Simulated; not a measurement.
Species: C₂Si, net charge 0, singlet state. 
Geometry from a B3LYP-D3(BJ)/def2-TZVP optimisation:
SMILES: [C]1[C][Si]1
```xyz
3

Si    -0.0008    -0.0239    -0.7996
C      0.6312     0.0263     0.9323
C     -0.6292     0.0295     0.9335
```

Property: vertical triplet-singlet gap (E(triplet) - E(singlet); each state is the SCF solution reached for its spin; for the triplet T1 is 0.068; for the singlet the Hartree-Fock reference is unstable and T1 is 0.021), in kJ/mol. Cores are frozen in MP2, double hybrids, RPA and coupled cluster. Open shells: UHF or UKS. Spin-orbit coupling is left out. Non-relativistic. CBS(X,Y): correlation extrapolated as X^-3; Hartree-Fock from the larger set. [CCSD(T)-MP2]/basis is that difference in the basis named.

RI-MP2/CBS(aug-cc-pV(T+d)Z,aug-cc-pV(Q+d)Z)+[CCSD(T)-MP2]/aug-cc-pV(T+d)Z gives 189.8 kJ/mol.

Q: Another calculation gave 154.3 kJ/mol. Which level was it?
A. wB97M-V/def2-TZVPD
B. SVWN5/def2-TZVPD
C. wB97X-V/def2-TZVPD
D. PBE/def2-TZVPD

A: D, PBE/def2-TZVPD. The others give 191.4 (wB97X-V), 208.2 (wB97M-V), 165.6 (SVWN5) kJ/mol.
